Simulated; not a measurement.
Results of a calculation; reference values are marked as such.
A nucleus of charge 86.9 with 85 electrons, configuration [Hg] 6p5. Level of theory: scalar-relativistic Kohn-Sham, PBE, spin-polarised, spherical densities, finite nucleus; open shells are filled with parallel spins first (spin-orbit coupling, left out, can overturn this in heavy ions); Fermi nuclear charge, rms radius 5.6951 fm (a radial shooting solver on a logarithmic mesh with Libxc functionals).

Normalised radial functions P(r) = r R(r), r in bohr:

r           6p up
0.001412   0.0026
0.001631   0.0032
0.001898   0.0042
0.00221    0.0053
0.002552   0.0067
0.002971   0.0085
0.003459   0.0108
0.003994   0.0135
0.00465    0.0171
0.005413   0.0215
0.006252   0.0267
0.007278   0.0333
0.008406   0.0408
0.009785   0.0502
0.01139    0.0611
0.01316    0.0727
0.01532    0.0861
0.01783    0.1001
0.02059    0.1130
0.02397    0.1249
0.02791    0.1329
0.03223    0.1347
0.03752    0.1278
0.04333    0.1103
0.05045    0.0784
0.05873    0.0324
0.06782   -0.0219
0.07896   -0.0844
0.09192   -0.1417
0.1062    -0.1785
0.1236    -0.1849
0.1427    -0.1505
0.1661    -0.0702
0.1934     0.0429
0.2234     0.1552
0.2601     0.2432
0.3027     0.2640
0.3496     0.2031
0.407      0.0601
0.4739    -0.1275
0.5472    -0.2936
0.6371    -0.3977
0.7358    -0.3892
0.8565    -0.2558
0.9971    -0.0211
1.152      0.2445
1.341      0.5086
1.561      0.7026
1.802      0.7925
2.098      0.7821
2.443      0.6818
2.821      0.5369
3.284      0.3721
3.793      0.2353
4.416      0.1274
5.14       0.0591
5.937      0.0242
6.911      0.0078

6p up: eigenvalue -26.006 eV, 4 radial nodes at r = 0.0642, 0.183, 0.428, 1.01 bohr, <r> = 2.16 bohr, 90 % of the charge inside 3.12 bohr.

Timing: the calculation behind this took 0.31 s of wall time on one thread (processor not recorded).
